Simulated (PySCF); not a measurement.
**Pa⁸⁷⁺ (protactinium, charge +87) across methods**

[He] 2s2, closed-shell 1S. Computed with PySCF 2.14 in an uncontracted even-tempered set (18 s from 78 bohr⁻², ratio 2.2; 8 p from 120 bohr⁻², ratio 2.4; 5 d from 360 bohr⁻², ratio 2.4; 5 f from 530 bohr⁻², ratio 2.4; 4 g from 800 bohr⁻², ratio 2.4), with scalar relativity by spin-free X2C-1e.

```json
{"method": "BP86", "E (hartree)": "-11729.49", "mean ε 1s (eV)": "-124680.1", "mean ε 2s (eV)": "-31415.9", "Σ⟨r²⟩ (bohr²)": "0.007801", "⟨S²⟩": "0.000"}
{"method": "r2SCAN", "E (hartree)": "-11726.85", "mean ε 1s (eV)": "-124746.4", "mean ε 2s (eV)": "-31422.7", "Σ⟨r²⟩ (bohr²)": "0.007805", "⟨S²⟩": "0.000"}
{"method": "r2SCANh", "E (hartree)": "-11726.71", "mean ε 1s (eV)": "-124817.3", "mean ε 2s (eV)": "-31438.2", "Σ⟨r²⟩ (bohr²)": "0.007805", "⟨S²⟩": "0.000"}
{"method": "UHF", "E (hartree)": "-11725.33911", "mean ε 1s (eV)": "-125454.9", "mean ε 2s (eV)": "-31576.4", "Σ⟨r²⟩ (bohr²)": "0.007805", "⟨S²⟩": "0.000"}
{"method": "LDA", "E (hartree)": "-11715.16", "mean ε 1s (eV)": "-124551.4", "mean ε 2s (eV)": "-31386.3", "Σ⟨r²⟩ (bohr²)": "0.007812", "⟨S²⟩": "0.000"}
{"method": "PBE0", "E (hartree)": "-11727.55", "mean ε 1s (eV)": "-124865.3", "mean ε 2s (eV)": "-31453.5", "Σ⟨r²⟩ (bohr²)": "0.007804", "⟨S²⟩": "0.000"}
```

Q: Estimate the same row for PBE.

A: E (hartree) = -11728.26; mean ε 1s (eV) = -124668.7; mean ε 2s (eV) = -31412.1; Σ⟨r²⟩ (bohr²) = 0.007803; ⟨S²⟩ = 0.000.
